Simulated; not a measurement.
Reactions of CH$_{4}$FInS, SMILES `[CH3][In]([F])[SH]`.

Gas-phase electronic energies from the program, PBE0-D4/def2-TZVP geometries. CCSD(T)/CBS is the MP2 limit (def2-TZVPP, def2-QZVPP) plus CCSD(T) − MP2 in def2-TZVPP, frozen cores. This one scheme is used for every species, atoms too. For atomizations the MP2-based limit and the directly extrapolated one differ by several kJ/mol either way, and by 10 to 25 for some Ge, Se and Sn compounds, so smaller differences from it don't rank the levels. Functionals use def2-TZVPP. B3LYP here is the variant with VWN-RPA as its local correlation; programs differ in this. Open shells (•) are unrestricted, without spin–orbit coupling. Spin–orbit coupling would lower the free atoms: a little for C, F, S; strongly for In. def2 core potentials past Kr. Bonds to Br, I, In, Se, Sn are less sure, by a few kJ/mol each and by 10 to 20 or more in all where they break to atoms, as the def2 sets lack core-valence functions. Scalar relativity is left out up to krypton. One conformer a species, not always the lowest.

| reaction | B3LYP-D4 (kJ/mol) | PBE0-D4 (kJ/mol) | CCSD/CBS(def2) (kJ/mol) | ωB97M-V (kJ/mol) | CCSD(T)/CBS(def2) (kJ/mol) |
| --- | --- | --- | --- | --- | --- |
| `[CH3][In]([F])[SH]` → C• + F• + 4 H• + In• + S• | 2544 | 2557 | 2544 | 2580 | 2587 |
| `[CH3][In]([F])[SH]` + `N#C[SiH2]CF` → `[CH3][In]([F])[C]#N` + `FC[SiH2]S` | 42 | 38 | 37 | 35 | 37 |
| `[CH3][In]([F])[SH]` + `O[SiH3]` → `[F][In]([SH])[O][SiH3]` + CH₄ | -48 | -40 | -50 | -44 | -50 |
| `[CH3][In]([F])[SH]` → `[CH2]` (triplet) + `[F][InH][SH]` | 459 | 463 | 459 | 468 | 472 |
| `[CH3][In]([F])[SH]` + `O[Si](F)(F)F` → `CO[Si](F)(F)F` + `[F][InH][SH]` | 79 | 84 | 90 | 83 | 93 |
| `[CH3][In]([F])[SH]` + `[F][Sn]([F])([F])[c]1ccccc1` → `[CH3][In]([F])[c]1ccccc1` + `[F][Sn]([F])([F])[SH]` | 50 | 50 | 48 | 49 | 47 |
| `[CH3][In]([F])[SH]` + `F/C=C(/F)I` → `[CH3][InH][SH]` + `FC(F)=C(F)I` | 153 | 142 | 162 | 147 | 162 |
| `[CH3][In]([F])[SH]` + `[OH][SnH2][Br]` → `C[O][SnH2][Br]` + `[F][InH][SH]` | 82 | 86 | 91 | 86 | 92 |
| `[CH3][In]([F])[SH]` + H₂S → `[CH3][In]([SH])[SH]` + H–F | -16 | -28 | -24 | -18 | -25 |
| `[CH3][In]([F])[SH]` + H₂Se → `[CH3][In]([F])[SeH]` + H₂S | -20 | -20 | -22 | -19 | -22 |

Largest T1 diagnostic: 0.016, for `[F][InH][SH]`.

Wall times of runs on species here (2 to 17 atoms): PBE0-D4/def2-TZVPP single point (24 runs), 0.15 to 13 s each on 2 to 5 threads, plus one NVIDIA H100 GPU for 2 of the runs; CCSD(T)/def2-QZVPP single point (7 runs), 0.75 to 29 s each on 2 threads, plus one NVIDIA H100 GPU for 2 of the runs; MP2/def2-QZVPP single point (17 runs), 4.3 to 34 s each on 2 to 5 threads, plus one NVIDIA H100 GPU for 2 of the runs; PBE0-D4/def2-TZVP vibrational analysis (23 runs), 1.2 s to 5.7 min each on 2 to 5 threads, plus one NVIDIA H100 GPU for one of the runs. They ran on various AMD EPYC, Arm Neoverse and Intel Xeon processors (where recorded). Some hosts and some GPUs were shared, and the program was a development build.
